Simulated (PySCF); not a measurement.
Compound: TaF5 (singlet state).
Structure used (PBE0-D3(BJ)/def2-SVP), in Å, numbered top down from 1:
```
atom  x, y, z in Å
Ta1   -0.001    0.000    0.000
F2    -0.017   -0.005    1.880
F3     0.001    0.004   -1.880
F4     1.850    0.009    0.009
F5    -0.923    1.607    0.000
F6    -0.910   -1.615   -0.009
```

The closed-shell ground state was solved at several levels (PySCF, density fitting, gas phase). Atoms past krypton carry effective core potentials; spin–orbit coupling is left out. The dipole stays under 0.02 D at every level.

| level | basis functions | HOMO (eV) | LUMO (eV) | gap (eV) |
| --- | --- | --- | --- | --- |
| CAM-B3LYP/def2-SVPD | 150 | -13.98 | -1.72 | 12.26 |
| PBE0/pcSseg-1 (def2-TZVP on Ta) | 125 | -12.32 | -2.69 | 9.63 |

(1) Estimate the row for KT2/pcSseg-1 (def2-TZVP on Ta), a basis of 125 functions; the other rows only guide the guess.

(2) Over all these levels, which gives the widest orbital gap and which the narrowest?

## Answers

(1) HOMO -10.37 eV, LUMO -3.64 eV, gap 6.73 eV.

(2) CAM-B3LYP/def2-SVPD (range-separated hybrid) has the widest, 12.26 eV, and KT2/pcSseg-1 (def2-TZVP on Ta) (GGA) the narrowest, 6.73 eV. Functional and basis both differ between the two, so the spread mixes both effects.

Wall-clock times with 6 atoms in the input: PBE0/pcSseg-1 Ta:def2-TZVP NMR shielding, 9.8 s; KT2/pcSseg-1 Ta:def2-TZVP NMR shielding, 13 s; TDDFT CAM-B3LYP/def2-SVPD, 2.1 min. They ran on one thread (processor not recorded). Each time covers all that its run computed.
